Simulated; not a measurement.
Reactions of `[SiH3][GaH2]`.

Gas-phase electronic energies from the program, PBE0-D4/def2-TZVP geometries. CBS: MP2 limit from def2 TZ/QZ plus the TZ coupled-cluster correction, frozen cores. This one scheme is used for every species. Elements past krypton have def2 core potentials. For Br, Cd, Ga, I, Se outer-core shells are correlated without core-valence functions, which leaves a few kJ/mol of doubt a bond. Scalar relativity is left out up to krypton. Each species was taken in one conformer, which may not be the lowest. Close contacts that the SMILES don't draw, and that count in the energies: Ga···O 2.10 Å in `[CH3][Al]([OH])[Se][GaH2]`.

(1) Order these by ΔE at CCSD(T)/CBS, lowest first. (An estimate is asked.)
A. `[SiH3][GaH2]` + `CSCS` → `CSCS[SiH3]` + `[GaH3]`
B. `[SiH3][GaH2]` + `Br[SiH2]Br` → `[SiH3][SiH](Br)Br` + `[GaH3]`
C. `[SiH3][GaH2]` + `CNC` → `C[N](C)[GaH2]` + SiH₄
D. `[SiH3][GaH2]` + `[OH][Cd][Cl]` → `[SiH3][O][Cd][Cl]` + `[GaH3]`
E. `[SiH3][GaH2]` + `[CH3][AlH2]` → `[AlH2][CH2][GaH2]` + SiH₄
F. `[SiH3][GaH2]` + HI → `[GaH2][I]` + SiH₄
G. `[SiH3][GaH2]` + `[CH3][Al]([OH])[SeH]` → `[CH3][Al]([OH])[Se][GaH2]` + SiH₄

Largest T1 diagnostic: 0.015, for `[OH][Cd][Cl]`.

Results:

(1) G (-33.9 kcal/mol), F (-31.0 kcal/mol), D (-20.3 kcal/mol), C (-11.4 kcal/mol), A (-9.4 kcal/mol), E (-0.9 kcal/mol), B (+3.4 kcal/mol).

Wall-clock times of runs on species here: PBE0-D4/def2-TZVP vibrational analysis (17 runs), 3.6 s to 3.7 min each. They ran on 2 to 4 threads of various AMD EPYC, Arm Neoverse and Intel Xeon processors (where recorded), plus one NVIDIA H100 GPU for one of the runs. Some shared hosts and GPUs; development build.
